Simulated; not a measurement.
Values are calculated unless marked as measured or tabulated.
Correlation energies from several functionals, in hartree. Species: Ca+ [Ar] 4s1; Cr [Ar] 3d5 4s1; Be+ [He] 2s1; Lr+ [Rn] 5f14 7s2; Ce12+ [Kr] 4d10. Code: a radial shooting solver on a logarithmic mesh with Libxc functionals. Model: non-relativistic Kohn-Sham, r2SCAN, spin-polarised, spherical densities, point nucleus; meta-GGA in the generalised Kohn-Sham scheme. Every spin shell is full or empty, so the densities are truly spherical. Functionals are evaluated on that one density, not self-consistently.

\begin{tabular}{lrrrrr}
functional & Ca+ & Cr & Be+ & Lr+ & Ce12+ \\ \hline
PW92 & -1.5359 & -1.9384 & -0.17278 & -11.049 & -4.9183 \\
Wigner & -0.95779 & -1.1094 & -0.10842 & -5.5403 & -2.5194 \\
Chachiyo & -1.5096 & -1.9015 & -0.16938 & -10.939 & -4.8650 \\
PBE & -0.75014 & -0.98538 & -0.054085 & -6.6585 & -2.6929 \\
LYP & -0.80358 & -1.0087 & -0.061422 & -5.6806 & -2.4900 \\
P86 & -0.85672 & -1.1186 & -0.054968 & -7.4539 & -3.0768 \\
OP (B88) & -0.77442 & -0.96855 & -0.068532 & -5.5958 & -2.4654 \\
r2SCAN & -0.74900 & -1.0006 & -0.050192 & -6.7312 & -2.6592 \\
B95 & -0.88759 & -1.1552 & -0.062160 & -8.3360 & -3.4028 \\
Tao-Mo & -0.69479 & -0.92602 & -0.037161 & -6.5401 & -2.6093 \\
\end{tabular}

Time and hardware: 5 timed runs behind this took 0.16 to 0.48 s of wall time each (median 0.24 s), on one thread (processor not recorded).
